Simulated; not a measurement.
Reactions of CH₈O₂Si₂, SMILES `C[SiH2]O[SiH2]O`.

Calculated with an electronic-structure code (gas phase, PBE0-D4/def2-TZVP geometries, no zero-point term in ΔE). CCSD(T)/CBS is the MP2 limit (def2-TZVPP, def2-QZVPP) plus CCSD(T) − MP2 in def2-TZVPP, frozen cores. This one scheme is used for every species. DFT in def2-TZVPP. Each species was taken in one conformer, which may not be the lowest.

```json
{"reaction": "`C[SiH2]O[SiH2]O` → `O[SiH2]O` + `C[SiH]`", "PBE-D4 (kcal/mol)": "79.2", "PBE0-D4 (kcal/mol)": "83.0", "CCSD(T)/CBS(def2) (kcal/mol)": "82.6"}
{"reaction": "`C[SiH2]O[SiH2]O` + `S[SiH](Cl)Cl` → `O[SiH2]S[SiH](Cl)Cl` + `C[SiH2]O`", "PBE-D4 (kcal/mol)": "8.3", "PBE0-D4 (kcal/mol)": "9.7", "CCSD(T)/CBS(def2) (kcal/mol)": "12.3"}
{"reaction": "`C[SiH2]O[SiH2]O` + `[AlH2][SiH3]` → `C[SiH2][SiH2][AlH2]` + `O[SiH2]O`", "PBE-D4 (kcal/mol)": "18.0", "PBE0-D4 (kcal/mol)": "20.1", "CCSD(T)/CBS(def2) (kcal/mol)": "24.2"}
{"reaction": "`C[SiH2]O[SiH2]O` → `C[SiH2]O` + `O[SiH]`", "PBE-D4 (kcal/mol)": "71.0", "PBE0-D4 (kcal/mol)": "75.7", "CCSD(T)/CBS(def2) (kcal/mol)": "75.8"}
{"reaction": "`C[SiH2]O[SiH2]O` + `O[SiH2][SiH3]` → `O[SiH2]O[SiH2][SiH3]` + `C[SiH2]O`", "PBE-D4 (kcal/mol)": "0.2", "PBE0-D4 (kcal/mol)": "0.2", "CCSD(T)/CBS(def2) (kcal/mol)": "0.1"}
{"reaction": "`C[SiH2]O[SiH2]O` → `O[SiH2]C[SiH2]O`", "PBE-D4 (kcal/mol)": "22.8", "PBE0-D4 (kcal/mol)": "23.9", "CCSD(T)/CBS(def2) (kcal/mol)": "26.0"}
{"reaction": "`C[SiH2]O[SiH2]O` + H–F → `O[SiH2]O[SiH2]F` + CH₄", "PBE-D4 (kcal/mol)": "-34.0", "PBE0-D4 (kcal/mol)": "-34.4", "CCSD(T)/CBS(def2) (kcal/mol)": "-36.3"}
{"reaction": "`C[SiH2]O[SiH2]O` → `CO[SiH](O)[SiH3]`", "PBE-D4 (kcal/mol)": "44.5", "PBE0-D4 (kcal/mol)": "47.4", "CCSD(T)/CBS(def2) (kcal/mol)": "52.1"}
{"reaction": "`C[SiH2]O[SiH2]O` + H–F → `C[SiH2]O[SiH2]F` + H₂O", "PBE-D4 (kcal/mol)": "-10.1", "PBE0-D4 (kcal/mol)": "-10.0", "CCSD(T)/CBS(def2) (kcal/mol)": "-10.7"}
{"reaction": "`C[SiH2]O[SiH2]O` + `C=N` → `C=N[SiH2]C` + `O[SiH2]O`", "PBE-D4 (kcal/mol)": "14.6", "PBE0-D4 (kcal/mol)": "15.8", "CCSD(T)/CBS(def2) (kcal/mol)": "17.2"}
```

Largest T1 diagnostic: 0.016, for `O[SiH]`.

Wall-clock times of runs on species here (2 to 13 atoms): PBE-D4/def2-TZVPP single point (20 runs), 0.2 to 4.6 s each on 2 to 4 threads, plus one NVIDIA H100 GPU for 2 of the runs; CCSD(T)/def2-QZVPP single point (8 runs), 0.75 s to 3.9 min each on 2 to 4 threads, plus one NVIDIA H100 GPU for 2 of the runs; MP2/def2-QZVPP single point (12 runs), 4.9 to 42 s each on 2 to 4 threads, plus one NVIDIA H100 GPU for 2 of the runs; PBE0-D4/def2-TZVP vibrational analysis (15 runs), 0.8 s to 4.7 min each on 2 to 4 threads. They ran on various AMD EPYC, Arm Neoverse and Intel Xeon processors (where recorded). Some hosts and some GPUs were shared, so the times are rough. The program was a development build.
